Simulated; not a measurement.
Problem. Lv, configuration [Rn] 5f14 6d10 7s2 7p4 (a chosen configuration; the ground configuration is not known). Calculated with a radial shooting solver on a logarithmic mesh with Libxc functionals: Dirac Kohn-Sham, exchange-only B88, spin-unpolarised, spherical densities, finite nucleus; open shells fill j = l - 1/2 first; Fermi nuclear charge, rms radius 6.12 fm (estimated from 0.836 A^(1/3) + 0.57 fm). Some entries of the table are withheld. Estimate them.

| orbital | occ. | eigenvalue (hartree) | <r> (bohr) |
|---|---|---|---|
| 1s1/2 | 2 | -7753.831 | 0.009154 |
| 2s1/2 | 2 | -1604.145 | 0.03748 |
| 2p1/2 | 2 | -1570.138 | (1) |
| 2p3/2 | 4 | -1080.596 | (2) |
| 3s1/2 | 2 | -433.6058 | 0.1000 |
| 3p1/2 | 2 | -415.5149 | 0.09192 |
| 3p3/2 | 4 | -296.4030 | 0.1172 |
| 3d3/2 | 4 | -266.6572 | 0.09963 |
| 3d5/2 | 6 | -247.3056 | 0.1063 |
| 4s1/2 | 2 | -126.2527 | 0.2148 |
| 4p1/2 | 2 | -117.0521 | 0.2096 |
| 4p3/2 | 4 | -82.70984 | 0.2552 |
| 4d3/2 | 4 | -68.11869 | 0.2462 |
| 4d5/2 | 6 | -62.80841 | 0.2579 |
| 4f5/2 | 6 | -43.71490 | 0.2368 |
| 4f7/2 | 8 | -42.13413 | 0.2423 |
| 5s1/2 | 2 | -34.06809 | 0.4224 |
| 5p1/2 | 2 | -29.82408 | 0.4270 |
| 5p3/2 | 4 | -19.72764 | 0.5146 |
| 5d3/2 | 4 | -13.47542 | 0.5396 |
| 5d5/2 | 6 | -12.08596 | 0.5647 |
| 6s1/2 | 2 | -6.83672 | 0.8447 |
| 6p1/2 | 2 | -5.21465 | 0.8906 |
| 5f5/2 | 6 | -4.62250 | 0.6348 |
| 5f7/2 | 8 | -4.30909 | 0.6496 |
| 6p3/2 | 4 | -2.91076 | 1.109 |
| 6d3/2 | 4 | -0.98933 | 1.365 |
| 6d5/2 | 6 | -0.78604 | 1.462 |
| 7s1/2 | 2 | -0.70405 | 1.989 |
| 7p1/2 | 2 | -0.32625 | (3) |
| 7p3/2 | 2 | -0.10780 | (4) |

Solution. 
(1) 2p1/2 <r> (bohr): 0.02864
(2) 2p3/2 <r> (bohr): 0.04280
(3) 7p1/2 <r> (bohr): 2.389
(4) 7p3/2 <r> (bohr): 3.565

The run behind this took 0.24 s of wall time on one thread (processor not recorded).
